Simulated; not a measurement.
Species: neutral nobelium. Configuration: [Rn] 5f14 6d(3/2: 1, 5/2: 0) 7s1 (not the ground configuration).

Calculated with a radial shooting solver on a logarithmic mesh with Libxc functionals: Dirac Kohn-Sham, relativistic LDA (MacDonald-Vosko exchange, VWN5 correlation), spin-unpolarised, spherical densities, finite nucleus; Fermi nuclear charge, rms radius 5.9 fm (estimated from 0.836 A^(1/3) + 0.57 fm).

Energy parts (eV):
part                       energy
total                  -997062.05
kinetic                1294807.90
electron-nucleus      -2646360.95
Hartree                 367113.80
exchange-correlation    -12622.80

Orbitals (lengths in bohr, moments of r in powers of bohr; r(max) is where P^2 peaks; r(90%) holds 90 % of the orbital's charge):
orbital  occ.  eigenvalue (eV)   <1/r>  r(90%)      <r>    r(max)
1s1/2       2        -148209.1   148.4  0.0219  0.01169  0.006685
2s1/2       2        -28850.08   38.52  0.0768  0.04811   0.04138
2p1/2       2        -27970.69   38.59  0.0658  0.03829   0.02851
2p3/2       4        -21599.61   25.62  0.0812  0.04990   0.03879
3s1/2       2        -7516.248   13.83   0.187   0.1259    0.1175
3p1/2       2        -7103.491   13.77   0.179   0.1174    0.1079
3p3/2       4        -5594.003   10.31   0.207   0.1381    0.1280
3d3/2       4        -4947.863   10.22   0.184   0.1183   0.09748
3d5/2       6        -4660.295   9.604   0.192   0.1242    0.1027
4s1/2       2        -2020.742   5.939   0.389   0.2711    0.2602
4p1/2       2        -1826.444   5.838   0.388   0.2676    0.2549
4p3/2       4        -1412.412   4.648   0.443   0.3069    0.2929
4d3/2       4        -1106.448   4.483   0.443   0.2997    0.2789
4d5/2       6        -1033.325   4.264   0.458   0.3108    0.2893
4f5/2       6        -627.8717   4.036   0.448   0.2923    0.2399
4f7/2       8        -607.2188   3.953   0.455   0.2976    0.2444
5s1/2       2        -466.3573   2.714   0.772   0.5476    0.5263
5p1/2       2        -384.6057   2.604   0.799   0.5623    0.5354
5p3/2       4        -274.7805   2.142   0.917   0.6449    0.6104
5d3/2       4        -155.2859   1.924    1.02   0.7011    0.6427
5d5/2       6        -139.0712   1.833    1.06   0.7293    0.6661
6s1/2       2         -62.8813   1.116    1.73    1.214     1.102
6p1/2       2         -38.4643  0.9873    1.97    1.355     1.191
6p3/2       4         -22.2222  0.7769    2.44    1.664     1.423
5f5/2       6          -7.2264   1.303    1.67    1.039    0.7776
5f7/2       8          -4.8877   1.253    1.77    1.089    0.7951
7s1/2       1          -4.4416  0.3336    5.62    3.760     3.099
6d3/2       1          -0.8324  0.3505    7.13    4.037     2.303
6d5/2       0          -0.4941  0.2920    8.82    4.932     2.677

The highest occupied level is 6d3/2 at -0.832 eV. The electron density at the nucleus is 1.42e+07 e/bohr^3. The density falls to 0.001 e/bohr^3 at r = 4.85 bohr. Summed over all electrons, <r^2> = 90.76 bohr^2, which gives a Langevin (diamagnetic) susceptibility term of -71.9 x 10^-6 cm^3/mol.

The calculation behind this took 0.19 s of wall time on one thread (processor not recorded).
